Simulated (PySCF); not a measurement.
How methods differ on the ionisation energy of Cm⁵⁷⁺

Cm⁵⁷⁺ [Kr] 4d3 (4F) → Cm⁵⁸⁺ [Kr] 4d2 (3F), as a difference of total energies. Computed with PySCF 2.14 in an even-tempered Gaussian basis (17 s from 8.3 bohr⁻², ratio 2.5; 11 p from 11 bohr⁻², ratio 2.5; 8 d from 11 bohr⁻², ratio 2.5; 4 f from 46 bohr⁻², ratio 2.7; 3 g from 69 bohr⁻², ratio 2.7), with no relativity, point nucleus. Correlated levels: outer shells: [Ar] 3d10 frozen; virtual orbitals above 40 to 60 times the deepest correlated orbital energy dropped. The calculations carry no spin-orbit coupling.

```json
{"method": "UHF", "ionisation energy (eV)": "3536.2"}
{"method": "LDA", "ionisation energy (eV)": "3538.1"}
{"method": "PBE", "ionisation energy (eV)": "3538.0"}
{"method": "PBE0", "ionisation energy (eV)": "3538.1"}
{"method": "r2SCAN", "ionisation energy (eV)": "3538.3"}
{"method": "B3LYP", "ionisation energy (eV)": "3538.2"}
{"method": "PBEsol", "ionisation energy (eV)": "3537.9"}
{"method": "MP2 (outer shells)", "ionisation energy (eV)": "3535.6"}
{"method": "SCS-MP2 (outer shells)", "ionisation energy (eV)": "3535.5"}
```

Spin-orbit coupling is strong in these open shells (close to jj coupling). The scalar numbers leave it out and a first-order estimate fails, so it can dominate the gap to the real levels.

The gap to the reference is mostly relativistic.

For comparison: 3593 ± 6 eV (theoretical estimate listed by NIST; NIST Atomic Spectra Database, ionization energies).
